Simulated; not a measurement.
Species: Cn I. Configuration: [Hg] 5f14 6p5.75 6d10 7s2 7p0.25 (fractional occupations, a model configuration).

Method: scalar-relativistic Kohn-Sham, TASK exchange with Perdew-Wang LDA correlation, spin-unpolarised, spherical densities, finite nucleus; meta-GGA in the generalised Kohn-Sham scheme; Fermi nuclear charge, rms radius 6.07 fm (estimated from 0.836 A^(1/3) + 0.57 fm); computed with a radial shooting solver on a logarithmic mesh with Libxc functionals.

Energy parts (eV):
part                       energy
total                 -1276573.38
kinetic                1689586.97
electron-nucleus      -3402639.16
Hartree                 454896.39
exchange-correlation    -18417.58

Orbitals (lengths in bohr, moments of r in powers of bohr; r(90%) holds 90 % of the orbital's charge):
orbital,occ.,eigenvalue (eV),r(90%),<r^4>
1s,2,-192377.5,0.0187,6.228e-08
2s,2,-39214.47,0.0653,7.582e-06
2p,6,-29465.78,0.0685,9.232e-06
3s,2,-10527.90,0.159,0.0002705
3p,6,-7923.107,0.176,0.0004027
3d,10,-6336.427,0.167,0.0003258
4s,2,-3013.540,0.328,0.005054
4p,6,-2168.458,0.371,0.008235
4d,10,-1562.849,0.392,0.01004
4f,14,-999.8728,0.384,0.009138
5s,2,-782.6601,0.639,0.07384
5p,6,-501.2877,0.744,0.1354
5d,10,-279.8626,0.854,0.2329
6s,2,-142.4787,1.31,1.314
5f,14,-76.2377,1.07,0.5788
6p,5.75,-65.9306,1.67,3.492
7s,2,-11.4799,3.41,59.45
6d,10,-10.1123,2.60,20.59
7p,0.25,-0.2835,14.7,22630

The highest occupied level is 7p at -0.283 eV. The electron density at the nucleus is 4.084e+07 e/bohr^3 (large components only). Summed over all electrons, <r^2> = 95.69 bohr^2, which gives a Langevin (diamagnetic) susceptibility term of -75.8 x 10^-6 cm^3/mol. The density falls to 0.001 e/bohr^3 at r = 4.20 bohr.

The run behind this took 0.24 s on one thread (processor not recorded).
